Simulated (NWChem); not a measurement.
```csv
,SMILES,formula,geometry optimised at
A,[BiH2][SiH3],SiBiH5,PBE0/def2-SVP
B,O[SiH2]F,SiH3OF,B3LYP/6-31G* (spherical d)
C,[O+]#[C-]->[Ag][Cl],CAgClO,PBE-D3(BJ)/def2-SVP
D,[BeH][SiH3],BeSiH4,PBE0/def2-SVP
```

**Question.** Rank by lowest singlet excitation energy, lowest first, as NWChem gives it at BHandHLYP/def2-SVP, TDA; def2 core potentials past Kr. Flexible species stand in one conformer each, which need not be the lowest.

**Answer.** C (4.73 eV), D (5.33 eV), A (6.04 eV), B (9.04 eV)
